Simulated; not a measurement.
Reactions of CH₆O₂Si₂ (`O[SiH2][SiH]1CO1`).

Gas-phase electronic energies from the program, PBE0-D4/def2-TZVP geometries. CBS: MP2 limit from def2 TZ/QZ plus the TZ coupled-cluster correction, frozen cores. This one scheme is used for every species. Double bonds are as drawn, so ΔE can hold a change between cis and trans. DFT in def2-TZVPP. def2 core potentials past Kr. For Br, Ge, I, Te outer-core shells are correlated without core-valence functions, which leaves a few kJ/mol of doubt a bond. Scalar relativity is left out up to krypton. Each species was taken in one conformer, which may not be the lowest.

| reaction | CCSD/CBS(def2) (kJ/mol) | PBE0-D4 (kJ/mol) | HF/CBS(def2) (kJ/mol) | CCSD(T)/CBS(def2) (kJ/mol) |
| --- | --- | --- | --- | --- |
| `O[SiH2][SiH]1CO1` + `C=CBr` → `Br[SiH]1CO1` + `C=C[SiH2]O` | -163 | -144 | -180 | -159 |
| `O[SiH2][SiH]1CO1` + `[SiH3]/C=C/[SiH3]` → `[SiH3][SiH]1CO1` + `O[SiH2]/C=C/[SiH3]` | -12 | -10 | -16 | -11 |
| `O[SiH2][SiH]1CO1` + `[SiH3][GeH2][Cl]` → `Cl[SiH2][SiH]1CO1` + `[OH][GeH2][SiH3]` | 48 | 49 | 51 | 48 |
| `O[SiH2][SiH]1CO1` + HI → `I[SiH]1CO1` + `O[SiH3]` | -96 | -82 | -108 | -94 |
| `O[SiH2][SiH]1CO1` + `S[SiH](Cl)Cl` → `O[SiH2][SiH](Cl)Cl` + `S[SiH]1CO1` | -5 | -2 | -13 | -3 |
| `O[SiH2][SiH]1CO1` + H₂Te → `[TeH][SiH]1CO1` + `O[SiH3]` | -72 | -60 | -79 | -72 |
| `O[SiH2][SiH]1CO1` + `[F][GeH2][F]` → `F[SiH]1CO1` + `O[SiH2][GeH2][F]` | -89 | -77 | -87 | -86 |
| `O[SiH2][SiH]1CO1` + `C=CC[SiH3]` → `C=C[SiH2]O` + `[SiH3]C[SiH]1CO1` | -59 | -44 | -68 | -57 |
| `O[SiH2][SiH]1CO1` + `CC(N)=S` → `NC(=S)[SiH2]O` + `C[SiH]1CO1` | -49 | -38 | -49 | -48 |
| `O[SiH2][SiH]1CO1` + `O[SiH2]C[TeH]` → `[TeH][SiH]1CO1` + `O[SiH2]C[SiH2]O` | -122 | -118 | -133 | -119 |

Largest T1 diagnostic: 0.017, for `NC(=S)[SiH2]O`.

Wall times of runs on species here (2 to 13 atoms): PBE0-D4/def2-TZVPP single point (28 runs), 0.25 to 12 s each on 2 to 4 threads, plus one NVIDIA H100 GPU for one of the runs; PBE0-D4/def2-TZVP vibrational analysis (20 runs), 1.5 s to 4 min each on 2 to 4 threads, plus one NVIDIA H100 GPU for one of the runs. They ran on various AMD EPYC, Arm Neoverse and Intel Xeon processors (where recorded). Some hosts and some GPUs were shared, so the times are rough. The program was a development build.
